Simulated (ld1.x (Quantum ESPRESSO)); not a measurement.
# Logarithmic derivatives: platinum, TM

ld1.x (Quantum ESPRESSO) 7.5 input, shortened:

```
&input
   title='Pt', zed=78., rel=1, dft='PBESOL', iswitch=3,
   config='[Xe] 4f14 5d9 6s1 6p0'
 /
 &inputp
   pseudotype=2, tm=.true., lloc=0,
   nlcc=.true., rcore=1.10
 /
3
6P  2  1   0.00   0.00  2.50  2.50  0.0
5D  3  2   9.00   0.00  1.60  1.60  0.0
6S  1  0   1.00   0.00  2.20  2.20  0.0
 &test
   configts(1)='5d9 6s1 6p0'
 /
```

The phase is arctan(r·u′/u) with u = r·R(r), unwrapped; energies in Ry, scanned from -2 to 5 Ry. A pole is an energy at which the radial function vanishes at the test radius. The pseudo phase is shifted by a multiple of π to meet the all-electron one at the reference energy, and phase errors are pseudo minus all-electron; the curves can meet again beyond the range given. Levels narrower than the energy grid can be missing from the lists of poles.

```tsv
channel	radius (bohr)	reference energy (Ry)	poles, all-electron	poles, pseudo	unbroken range about the reference energy with phases within 0.05 rad	phase error 1 Ry above the reference energy (rad)
s	2.68	-0.42	1.45	1.36	below 2.8	-0.005
p	2.68	-0.06	3.08	2.62	below 2.9	-0.036
d	2.68	-0.45	-0.11	-0.10	below 1.3	+0.014
```

Phases in the d channel:

| E (Ry) | all-electron | pseudo |
| --- | --- | --- |
| -2.00 | 1.292 | 1.294 |
| -1.76 | 1.267 | 1.269 |
| -1.52 | 1.230 | 1.234 |
| -1.28 | 1.173 | 1.178 |
| -1.04 | 1.065 | 1.071 |
| -0.80 | 0.763 | 0.772 |
| -0.56 | -0.536 | -0.532 |
| -0.32 | -1.382 | -1.380 |
| -0.08 | -1.588 | -1.584 |
| 0.16 | -1.683 | -1.675 |
| 0.40 | -1.746 | -1.734 |
| 0.64 | -1.798 | -1.782 |
| 0.88 | -1.850 | -1.827 |
| 1.12 | -1.908 | -1.875 |
| 1.36 | -1.980 | -1.929 |
| 1.60 | -2.078 | -1.998 |
| 1.84 | -2.224 | -2.089 |
| 2.08 | -2.460 | -2.219 |
| 2.32 | -2.853 | -2.417 |
| 2.56 | -3.385 | -2.729 |
| 2.80 | -3.840 | -3.170 |
| 3.04 | -4.121 | -3.620 |
| 3.28 | -4.290 | -3.948 |
| 3.52 | -4.397 | -4.157 |
| 3.76 | -4.470 | -4.291 |
| 4.00 | -4.524 | -4.382 |
| 4.24 | -4.565 | -4.447 |
| 4.48 | -4.598 | -4.497 |
| 4.72 | -4.625 | -4.535 |
| 4.96 | -4.648 | -4.566 |

The run behind this took 2.2 s of wall time on one thread (processor not recorded).
